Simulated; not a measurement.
Species: Ir2+. Configuration: [Kr] 4d10 4f14 5s2 5p5.75 5d7 6s0.25 (fractional occupations, a model configuration).

Method: Dirac Kohn-Sham, PBE, spin-unpolarised, spherical densities, finite nucleus; open shells fill j = l - 1/2 first; Fermi nuclear charge, rms radius 5.4032 fm; computed with a radial shooting solver on a logarithmic mesh with Libxc functionals.

Energy parts (Ry):
| part | energy |
|---|---|
| total | -35706.3224 |
| kinetic | 40666.4661 |
| electron-nucleus | -89492.3224 |
| Hartree | 13816.1824 |
| exchange-correlation | -696.6485 |

Orbitals (lengths in bohr, moments of r in powers of bohr; <r^-3> diverges for s and p1/2; r(max) is where P^2 peaks):
| orbital | occ. | eigenvalue (Ry) | <r^-3> | <r^4> | r(max) | small-component weight |
|---|---|---|---|---|---|---|
| 1s1/2 | 2 | -5586.058 | - | 4.815e-07 | 0.01082 | 8.50e-02 |
| 2s1/2 | 2 | -977.6576 | - | 0.00007087 | 0.06251 | 1.94e-02 |
| 2p1/2 | 2 | -936.8361 | - | 0.00004232 | 0.04620 | 1.95e-02 |
| 2p3/2 | 4 | -817.2169 | 18750 | 0.00006393 | 0.05336 | 1.74e-02 |
| 3s1/2 | 2 | -229.7122 | - | 0.002592 | 0.1759 | 6.44e-03 |
| 3p1/2 | 2 | -211.3631 | - | 0.002270 | 0.1644 | 6.39e-03 |
| 3p3/2 | 4 | -185.1720 | 4312 | 0.003079 | 0.1790 | 5.79e-03 |
| 3d3/2 | 4 | -154.4396 | 750.2 | 0.002061 | 0.1397 | 5.68e-03 |
| 3d5/2 | 6 | -148.7793 | 628.7 | 0.002260 | 0.1437 | 5.52e-03 |
| 4s1/2 | 2 | -50.09275 | - | 0.05936 | 0.3978 | 2.16e-03 |
| 4p1/2 | 2 | -42.33910 | - | 0.06395 | 0.3965 | 2.06e-03 |
| 4p3/2 | 4 | -36.14492 | 1022 | 0.08632 | 0.4268 | 1.84e-03 |
| 4d3/2 | 4 | -23.41310 | 158.0 | 0.1062 | 0.4211 | 1.64e-03 |
| 4d5/2 | 6 | -22.26310 | 129.5 | 0.1166 | 0.4306 | 1.58e-03 |
| 5s1/2 | 2 | -8.55689 | - | 1.684 | 0.8917 | 5.20e-04 |
| 5p1/2 | 2 | -6.11945 | - | 2.467 | 0.9470 | 4.39e-04 |
| 4f5/2 | 6 | -6.07286 | 25.74 | 0.2559 | 0.3927 | 1.19e-03 |
| 4f7/2 | 8 | -5.84348 | 24.49 | 0.2723 | 0.3974 | 1.17e-03 |
| 5p3/2 | 3.75 | -5.11796 | 162.2 | 3.531 | 1.028 | 3.73e-04 |
| 5d3/2 | 4 | -1.90459 | 14.00 | 15.01 | 1.267 | 2.03e-04 |
| 5d5/2 | 3 | -1.80579 | 11.13 | 17.23 | 1.305 | 1.90e-04 |
| 6s1/2 | 0.25 | -1.60301 | - | 78.13 | 2.247 | 8.16e-05 |
| 6p1/2 | 0 | -1.12615 | - | 162.3 | 2.653 | 5.63e-05 |
| 6p3/2 | 0 | -1.02273 | 17.01 | 219.3 | 2.899 | 4.88e-05 |

The highest occupied level is 6s1/2 at -21.810 eV. Summed over all electrons, <r^2> = 43.35 bohr^2, which gives a Langevin (diamagnetic) susceptibility term of -34.3 x 10^-6 cm^3/mol.

Cost: the calculation behind this took 0.18 s (wall time) on one thread (processor not recorded).
